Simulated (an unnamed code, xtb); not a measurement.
One start relaxed at several levels (xtb for GFN2-xTB, else the unnamed code in def2-TZVP; the unnamed code runs restricted): Al2(mu-H)2(OH)4 (drawn with each hydride on one Al only: bonds 1 Al–Al, 2 Al–H, 4 Al–O, 4 H–O; with both hydrides bridging there are 4 Al–H), torsions set: O4-Al1-Al2-O9 = -60 deg.

```xyz
12

Al    -0.0061     0.8826    -0.9158
Al    -0.0301    -0.9149     0.8905
H     -0.5198     0.6663     0.8952
O      0.3098     2.4050    -0.4070
H      0.4799     3.2619    -0.0470
O     -0.5979     0.4147    -2.3683
H     -0.8963     0.0271    -3.1747
H      1.1512    -0.1743    -0.3893
O      1.3580    -1.1176     1.7318
H      2.1979    -1.1197     2.1635
O     -1.3260    -1.9135     0.8517
H     -2.1205    -2.4176     0.7694
```
Charge 0, spin multiplicity 1.

Bonds are judged by distance (1.2 times the sum of covalent radii, 1.32 for bridging hydrogen, 1.5 where pieces are held stiffly; atoms across a flat four-ring of two O, N, S or halogen bridges, and doubly bridged s-block atoms, are not joined).

| level | first stationary point | lowering from it (kcal/mol) | final structure | point group | Al–Al bonds (Å) | Al–O bonds (Å) | Al–H bonds (Å) | lowest mode (cm⁻¹) | rough cost (core-s, shared machine) |
|---|---|---|---|---|---|---|---|---|---|
| GFN2-xTB | minimum | 0.0 | same bonds | C2h | 2.629 | 1.638 | 1.561 | 34 | - |
| PBE | minimum | 0.0 | formed Al–H, Al–H (bonds: 1 Al–Al, 4 Al–H, 4 Al–O, 4 H–O) | Ci | 2.580 | 1.707 to 1.709 | 1.735 to 1.765 | 42 | 600 |
| PBE0 | minimum | 0.0 | formed Al–H, Al–H (bonds: 1 Al–Al, 4 Al–H, 4 Al–O, 4 H–O) | Ci | 2.566 | 1.689 to 1.690 | 1.730 to 1.746 | 44 | 1000 |

Bond changes are counted from the drawing: PBE and PBE0 end with both hydrides bridging, while at GFN2-xTB each hydride ends bonded to one Al only.

GFN2-xTB: Another start of this set ends 32.5 kcal/mol lower at this level (bonds 2 Al–H, 6 Al–O, 4 H–O; C2v).
PBE: Another start of this set ends 15.5 kcal/mol lower at this level (bonds 1 Al–Al, 3 Al–H, 5 Al–O, 4 H–O; C1).
PBE0: Another start of this set ends 16.6 kcal/mol lower at this level (bonds 1 Al–Al, 3 Al–H, 5 Al–O, 4 H–O; C1).
